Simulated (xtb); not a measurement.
xtb input (GFN2-xTB):

```bash
xtb mol.xyz --gfn 2 --ohess tight --chrg 0 --uhf 1
```
mol.xyz:
```
3

Si     1.54344003     0.45802383     0.02488645
C     -0.23286701    -0.03613455    -0.01913981
N     -1.33575736    -0.41740641     0.00856543
```

Output:

```
           -------------------------------------------------
          |                Calculation Setup                |
           -------------------------------------------------

           -------------------------------------------------
          |                 G F N 2 - x T B                 |
           -------------------------------------------------

        Reference                      10.1021/acs.jctc.8b01176
      * Hamiltonian:
        H0-scaling (s, p, d)           1.850000    2.230000    2.230000
        zeta-weighting                 0.500000
      * Dispersion:
        s8                             2.700000
        a1                             0.520000
        a2                             5.000000
        s9                             5.000000
      * Repulsion:
        kExp                           1.500000    1.000000
        rExp                           1.000000
      * Coulomb:
        alpha                          2.000000
        third order                    shell-resolved
        anisotropic                    true
        a3                             3.000000
        a5                             4.000000
        cn-shift                       1.200000
        cn-exp                         4.000000
        max-rad                        5.000000

          ...................................................
          :                      SETUP                      :
          :.................................................:
          :  # basis functions                  18          :
          :  # atomic orbitals                  17          :
          :  # shells                            7          :
          :  # electrons                        13          :
          :  max. iterations                   250          :
          :  Hamiltonian                  GFN2-xTB          :
          :  restarted?                      false          :
          :  GBSA solvation                  false          :
          :  PC potential                    false          :
          :  electronic temp.          300.0000000     K    :
          :  accuracy                    1.0000000          :
          :  -> integral cutoff          0.2500000E+02      :
          :  -> integral neglect         0.1000000E-07      :
          :  -> SCF convergence          0.1000000E-05 Eh   :
          :  -> wf. convergence          0.1000000E-03 e    :
          :  Broyden damping             0.4000000          :
          :  net charge                          0          :
          :  unpaired electrons                  1          :
          ...................................................

 iter      E             dE          RMSdq      gap      omega  full diag
   1     -6.6827009 -0.668270E+01  0.147E+01    0.00       0.0  T
   2     -6.6883347 -0.563378E-02  0.947E+00    0.00       1.0  T
   3     -6.6749281  0.134066E-01  0.681E+00    0.00       1.0  T
   4     -6.7400208 -0.650927E-01  0.238E+00    0.01       1.0  T
   5     -6.7439496 -0.392875E-02  0.128E+00    0.01       1.0  T
   6     -6.7445913 -0.641758E-03  0.703E-01    0.02       1.0  T
[...]
 q only:        1.572       0.474       0.012
   full:        1.675       0.505       0.012       4.448
molecular quadrupole (traceless):
                xx          xy          yy          xz          yz          zz
 q only:        0.753       0.376      -0.317       0.030       0.009      -0.436
  q+dip:        0.013       0.027       0.000       0.023       0.007      -0.013
   full:       -2.936      -1.371       1.264      -0.011      -0.003       1.672

           -------------------------------------------------
          |                Geometry Summary                 |
           -------------------------------------------------

      molecular mass/u    :       54.1029378
   center of mass at/Å    :        0.4035246       0.1257437       0.0078387
  moments of inertia/u·Å² :        0.1614281E-06   0.9151429E+02   0.9151429E+02
rotational constants/cm⁻¹ :        0.1044281E+09   0.1842076E+00   0.1842076E+00

 * 1 selected distances

     #   Z          #   Z                                           value/Å
     2   6 C        3   7 N                                       1.1615287 (max)

 * 1 distinct bonds (by element types)

   Z      Z             #   av. dist./Å        max./Å        min./Å
   6 C    7 N           1     1.1615287     1.1615287     1.1615287

           -------------------------------------------------
          |               Frequency Printout                |
           -------------------------------------------------
 vibrational frequencies (cm⁻¹)
eigval :        0.00     0.00     0.00     0.00     0.00   208.97
eigval :      208.99   630.78  2148.88
 reduced masses (amu)
   1: 24.28   2: 14.15   3: 20.87   4: 26.74   5: 16.61   6: 13.21   7: 13.21   8: 20.34
   9: 12.89
 IR intensities (km·mol⁻¹)
   1:  8.23   2:  6.47   3:  0.00   4:  2.66   5:  0.93   6:  3.27   7:  3.26   8: 18.99
   9:215.56
 Raman intensities (Ä⁴*amu⁻¹)
   1:  0.00   2:  0.00   3:  0.00   4:  0.00   5:  0.00   6:  0.00   7:  0.00   8:  0.00
   9:  0.00
 output can be read by thermo (or use thermo option).
 writing <g98.out> molden fake output.
 recommended (thermochemical) frequency scaling factor: 1.0
           -------------------------------------------------
          |             Thermodynamic Functions             |
           -------------------------------------------------

cin symmetry found (for desy threshold:  0.10E+00) used in thermo

          ...................................................
          :                      SETUP                      :
          :.................................................:
          :  # frequencies                           4      :
          :  # imaginary freq.                       0      :
          :  linear?                              true      :
          :  only rotor calc.                    false      :
          :  symmetry                              cin      :
          :  rotational number                       1      :
          :  scaling factor                  1.0000000      :
          :  rotor cutoff                   50.0000000 cm⁻¹ :
          :  imag. cutoff                  -20.0000000 cm⁻¹ :
          :.................................................:

    mode    ω/cm⁻¹     T·S(HO)/kcal·mol⁻¹    T·S(FR)/kcal·mol⁻¹   T·S(vib)
   ------------------------------------------------------------------------
       1    208.97    -0.61200 ( 99.67%)    -0.63248 (  0.33%)    -0.61207
       2    208.99    -0.61194 ( 99.67%)    -0.63245 (  0.33%)    -0.61201
   ------------------------------------------------------------------------

   temp. (K)  partition function   enthalpy   heat capacity  entropy
                                   cal/mol     cal/K/mol   cal/K/mol   J/K/mol
Note: The following floating-point exceptions are signalling: IEEE_DENORMAL
normal termination of xtb
 298.15  VIB   2.60                  776.674      4.623      4.506
         ROT  0.112E+04              592.502      1.987     15.949
         INT  0.293E+04             1369.176      6.610     20.455
         TR   0.385E+27             1481.254      4.968     37.870
         TOT                        2850.4296    11.5781    58.3246   244.0301

       T/K    H(0)-H(T)+PV         H(T)/Eh          T*S/Eh         G(T)/Eh
   ------------------------------------------------------------------------
    298.15    0.454245E-02    0.118272E-01    0.277119E-01   -0.158847E-01
   ------------------------------------------------------------------------

         :::::::::::::::::::::::::::::::::::::::::::::::::::::
         ::                  THERMODYNAMIC                  ::
         :::::::::::::::::::::::::::::::::::::::::::::::::::::
         :: total free energy          -6.655662481708 Eh   ::
         ::.................................................::
         :: total energy               -6.639777739916 Eh   ::
         :: zero point energy           0.007284702314 Eh   ::
         :: G(RRHO) w/o ZPVE           -0.023169444106 Eh   ::
         :: G(RRHO) contrib.           -0.015884741792 Eh   ::
         :::::::::::::::::::::::::::::::::::::::::::::::::::::

optimized geometry written to: xtbopt.xyz

           -------------------------------------------------
          | TOTAL ENERGY               -6.639777739916 Eh   |
          | TOTAL ENTHALPY             -6.627950588899 Eh   |
          | TOTAL FREE ENERGY          -6.655662481708 Eh   |
          | GRADIENT NORM               0.000017440313 Eh/α |
          | HOMO-LUMO GAP               0.000000734551 eV   |
           -------------------------------------------------

------------------------------------------------------------------------
------------------------------------------------------------------------
 total:
 SCF:
 ANC optimizer:
 analytical hessian:
```
